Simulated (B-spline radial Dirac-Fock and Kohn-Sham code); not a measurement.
**Elastic scattering of 100 eV electrons by the free meitnerium atom**

These are calculated numbers from a B-spline atomic structure program; the model is relativistic (Dirac) partial waves in the static field of the Dirac-Fock atom with Furness-McCarthy exchange, without polarisation or absorption potentials. Below a few hundred eV the neglected polarisation potential matters, most of all at small angles.

| θ (°) | dσ/dΩ (a₀²/sr) | Sherman function |
| --- | --- | --- |
| 0 | 118 | 0.000 |
| 1 | 118 | 0.001 |
| 2 | 116 | 0.003 |
| 3 | 115 | 0.004 |
| 5 | 109 | 0.008 |
| 7 | 100 | 0.011 |
| 10 | 85.0 | 0.017 |
| 15 | 57.3 | 0.032 |
| 20 | 33.5 | 0.054 |
| 25 | 16.8 | 0.090 |
| 30 | 6.90 | 0.152 |
| 40 | 0.633 | 0.079 |
| 50 | 1.16 | -0.471 |
| 60 | 1.19 | -0.483 |
| 70 | 0.341 | -0.748 |
| 80 | 0.115 | 0.747 |
| 90 | 0.300 | 0.736 |
| 100 | 0.151 | 0.823 |
| 110 | 0.140 | -0.490 |
| 120 | 0.784 | -0.243 |
| 130 | 1.20 | -0.144 |
| 140 | 0.539 | -0.133 |
| 150 | 0.0302 | 0.433 |
| 160 | 1.63 | 0.023 |
| 170 | 4.80 | 0.005 |
| 180 | 6.47 | 0.000 |

Question: What integrated cross sections go with this distribution?

Answer: The total elastic cross section is 41.9 a₀², the first transport cross section 10.3 a₀² and the second, weighted with (3/2) sin²θ, 10.4 a₀². The mean deflection is ⟨1 − cos θ⟩ = 0.245, and 10 % of the collisions scatter beyond 90°.

On this grid of angles the cross section has minima near 40°, 80°, 110°, 150°, from interference among the few low partial waves with large phase shifts.

Phase shifts modulo π (rad) for κ = −1 to −5: 0.944, 1.233, 1.423, 0.937, 1.438.
